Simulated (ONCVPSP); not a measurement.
# actinium: one change to an ONCV potential, before and after

ONCVPSP 4.0.1 input, shortened (lines: element, Z, core and valence counts, functional; n l f; lmax; l rc ep ncon nbas qcut; lloc lpopt rc5 dvloc0; l nproj debl; icmod fcfact rcfact), PBE, scalar-relativistic:

```
  Ac 89.00   13    5        4      upf
    1    0    2.00
    2    0    2.00
    2    1    6.00
    3    0    2.00
    3    1    6.00
    3    2   10.00
    4    0    2.00
    4    1    6.00
    4    2   10.00
    4    3   14.00
    5    0    2.00
    5    1    6.00
    5    2   10.00
    6    0    2.00
    6    1    6.00
    6    2    1.00
    7    0    1.75
    7    1    0.25
    3
    0    2.95    0.00    4    8    4.00
    1    3.35    0.00    5    9    4.80
    2    4.00    0.00    4    9    4.30
    3    3.45    0.10    4    7    3.80
    4    5    2.55    0.00
    0    2    3.50
    1    2    1.90
    2    2    1.20
    3    2    3.80
    1    0.65    0.00
```

In the f channel the program set the typed energies aside and used -0.010, 3.790 Ha.

Change: s: rc 4.06.

Cutoffs: the cutoffs (Ha) at which the residual kinetic energy of the hardest occupied pseudo-wave falls to 1 and 0.1 mHa per electron; they do not see the model core or the augmentation charge, which bear on the density cutoff. Errors are all-electron minus pseudo energies relative to the spin-unpolarised reference configuration.

How do hardness, ghosts and transferability respond?

The potential gets softer (5.0 Ha and 7.7 Ha → 4.2 Ha and 7.7 Ha); of the 4 tests that both files solve, the error grows in 1 and shrinks in 1 by more than 15 % and 0.3 meV (median size 3.8 → 3.5 meV); neither file shows a bound ghost. A larger radius leaves more room for a smooth pseudo-wave, so fewer plane waves are needed.

```tsv
quantity	base	changed
cutoff, loose	5.0 Ha	4.2 Ha
cutoff, tight	7.7 Ha	7.7 Ha
loose cutoff by channel	s 5.0 Ha, p 4.2 Ha, d 4.1 Ha	s 3.2 Ha, p 4.2 Ha, d 4.1 Ha
bound ghosts	none	none
GHOST(+) flags under 300 eV	none	none
error for 6s2 6p6 6d1 7s2 7p0, meV [ΔE -0.69 eV]	0.0	-0.1
error for 6s2 6p6 6d1 7s1 7p0, meV [ΔE 5.56 eV]	-2.8	-3.0
error for 6s2 6p6 6d1 7s0 7p0, meV [ΔE 16.81 eV]	-13	-18
error for 6s2 6p6 6d0 7s2 7p1, meV [ΔE 0.73 eV]	-4.8	-4.0
p: phases at 3.41 bohr within 0.05 rad from the reference energy up to (Ha; the scan ends near 5)	2.4	2.4
d: phases at 4.06 bohr within 0.05 rad from the reference energy up to (Ha; the scan ends near 5)	2.3	2.3
f: phases at 3.49 bohr within 0.05 rad from the reference energy up to (Ha; the scan ends near 5)	0.0	0.0
rms error of d²Exc/dni dnj with the model core, mHa	1.37	1.65
```

Base: The cutoffs count occupied waves only; projector 2 of the f channel, the hardest unoccupied one, needs 22 Ha at the loose tolerance. Changed file: The cutoffs count occupied waves only; projector 2 of the f channel, the hardest unoccupied one, needs 22 Ha at the loose tolerance.

Of two timed runs behind this, the shorter needed 6 s of wall time and the longer 6.5 s, on one thread (processor not recorded).
